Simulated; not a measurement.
Neutral astatine, configuration [Hg] 6p4 7f1 (not the ground configuration). All-electron calculation, scalar-relativistic Kohn-Sham, r2SCAN, spin-polarised, spherical densities, finite nucleus; open shells are filled with parallel spins first (spin-orbit coupling, left out, can overturn this in heavy ions); meta-GGA in the generalised Kohn-Sham scheme; Fermi nuclear charge, rms radius 5.5391 fm. Program: a radial shooting solver on a logarithmic mesh with Libxc functionals.

Normalised radial functions P(r) = r R(r), r in bohr:

| r | 5d down | 6s up |
|---|---|---|
| 0.003468 | 0.0004 | 0.0859 |
| 0.005132 | 0.0011 | 0.0958 |
| 0.007595 | 0.0032 | 0.0937 |
| 0.01124 | 0.0088 | 0.0687 |
| 0.01664 | 0.0232 | 0.0113 |
| 0.02462 | 0.0576 | -0.0732 |
| 0.03644 | 0.1290 | -0.1423 |
| 0.05392 | 0.2478 | -0.1125 |
| 0.0798 | 0.3705 | 0.0583 |
| 0.119 | 0.3402 | 0.2087 |
| 0.1762 | -0.0146 | 0.0372 |
| 0.2607 | -0.4923 | -0.2788 |
| 0.3859 | -0.4313 | -0.0840 |
| 0.5711 | 0.3571 | 0.4095 |
| 0.8452 | 1.0343 | 0.1843 |
| 1.251 | 0.9212 | -0.5804 |
| 1.851 | 0.4172 | -0.8349 |
| 2.74 | 0.0974 | -0.4771 |
| 4.054 | 0.0100 | -0.1215 |
| 6 | 0.0003 | -0.0104 |
| 8.88 | 0.0000 | -0.0002 |
| 13.25 | 0.0000 | 0.0000 |
| 19.61 | 0.0000 | 0.0000 |
| 29.01 | 0.0000 | 0.0000 |
| 42.94 | 0.0000 | 0.0000 |
| 63.55 | 0.0000 | 0.0000 |
| 94.05 | 0.0000 | 0.0000 |
| 139.2 | 0.0000 | 0.0000 |

5d down: eigenvalue -48.634 eV, 2 radial nodes at r = 0.174, 0.490 bohr, <r> = 1.12 bohr, 90 % of the charge inside 1.66 bohr. 6s up: eigenvalue -28.373 eV, 5 radial nodes at r = 0.0176, 0.0714, 0.184, 0.410, 0.932 bohr, <r> = 1.94 bohr, 90 % of the charge inside 2.80 bohr.

Cost: the run behind this took 0.83 s of wall time on one thread (processor not recorded).
